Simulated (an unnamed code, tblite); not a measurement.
Cost and result up the ladder for (H2Al-mu-NHMe)3 (C₃H₁₈Al₃N₃) (27 atoms). Charge 0, multiplicity 1. Geometry: PBE-D4/def2-SVP.

```tsv
atom	x (Å)	y (Å)	z (Å)
Al1	-0.900	-1.344	1.429
H2	-0.106	-1.389	2.826
H3	-2.154	-2.312	1.137
N4	0.418	-1.610	-0.017
C5	1.200	-2.851	0.240
Al6	1.640	-0.096	-0.325
H7	2.694	-0.529	-1.462
H8	2.126	0.441	1.114
N9	0.464	1.311	-1.073
C10	0.692	1.582	-2.521
Al11	-1.462	1.002	-0.784
H12	-2.232	2.402	-0.985
H13	-1.834	-0.303	-1.654
N14	-1.553	0.502	1.117
C15	-0.991	1.535	2.029
H16	-0.138	-1.751	-0.878
H17	0.540	-3.730	0.398
H18	1.803	-2.718	1.162
H19	1.895	-3.079	-0.595
H20	0.708	2.171	-0.555
H21	0.449	0.674	-3.107
H22	1.749	1.840	-2.731
H23	0.045	2.408	-2.889
H24	-2.567	0.436	1.305
H25	0.115	1.537	1.946
H26	-1.369	2.551	1.782
H27	-1.230	1.317	3.090
```

The unnamed code on 4 threads of Arm Neoverse V2 on a shared host; xTB runs through tblite. Times are rough, summed over both states, and most runs start from the orbitals of an earlier one. PBE0-D4/def2-TZVP serves as the yardstick here, not as an exact answer. The other state is a doublet.

The xTB rows come from tblite. HOMO above LUMO, or a gap near zero within one spin, warns that the state may not be the lowest or that an electron is smeared out.

Raw xTB energies of ions are shifted by several eV.

```
                         level  functions  wall time  vertical IE (eV)  difference from PBE0-D4/def2-TZVP (eV)                                     remarks
                      GFN2-xTB         69          –             12.51                                    3.26                                           –
                      GFN1-xTB         87          –             12.97                                    3.72                                           –
PBE-D4/def2-TZVP (with forces)        405       26 s              8.63                                   -0.62  gap within one spin near zero (+1 doublet)
             BLYP-D4/def2-TZVP        405       26 s              8.61                                   -0.64  gap within one spin near zero (+1 doublet)
             PBE0-D4/def2-TZVP        405       82 s              9.25                                    0.00                                           –
```

Wall times with 27 atoms in the input: BLYP-D4/def2-TZVP single point in the unnamed code (2 runs), 8 to 18 s each on 4 threads; PBE-D4/def2-TZVP single point in the unnamed code (2 runs), 9.5 to 17 s each on 4 threads; PBE0-D4/def2-TZVP single point in the unnamed code (2 runs), 17 to 66 s each on 4 threads. They ran on Arm Neoverse V2. Each time covers all that its run computed. The machines were shared, so the times are rough. The unnamed code was a development build.
